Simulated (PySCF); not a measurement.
Spinor energies of Fr⁸¹⁺ (francium, charge +81)

Start: [He] 2s2 2p2; 2p1/2 filled at m_j = -1/2, +1/2. Calculated with PySCF 2.14 in an uncontracted even-tempered set (16 s from 76 bohr⁻², ratio 2.4; 13 p from 99 bohr⁻², ratio 2.4; 5 d from 320 bohr⁻², ratio 2.6; 4 f from 480 bohr⁻², ratio 2.6): generalised Hartree-Fock with the X2C-1e Hamiltonian and a Gaussian nucleus; one run each with spin-orbit coupling (SO) switched off, then screened by Boettger's factors.

```csv
spinor shell,electrons,"ε, spin-free (eV)","ε, screened SO (eV)",weight of nominal j (screened SO),"rms radius, screened SO (bohr)"
1s1/2,2,-111800.6,-111658.7,1.000,0.0166
2s1/2,2,-27528.1,-27484.1,1.000,0.0651
2p1/2,2,-24913.1,-27117.9,1.000,0.0544
```

```
   quantity     spin-free   screened SO
E (hartree)  -12403.37653  -12568.93607
        M_J             0             0
       ⟨J²⟩         2.000         0.000
       ⟨L²⟩         2.000         1.333
       ⟨S²⟩         2.000         1.333
```

Breit and QED terms are absent; they matter most for the inner s and p1/2 levels.

Densities and radii are taken from the X2C orbitals without a picture-change correction, which distorts them close to the nucleus.

Without spin-orbit coupling the j labels of p, d and f shells carry no meaning; the spin-free column gives the mean over the occupied spinors of each nl shell.

Run times: of two timed runs behind this, the shorter took 2.1 s of wall time and the longer 4.7 s, on one thread of Intel Xeon 6975P-C. The hosts were shared with other jobs. Work shared with other runs, such as the integrals, isn't counted.
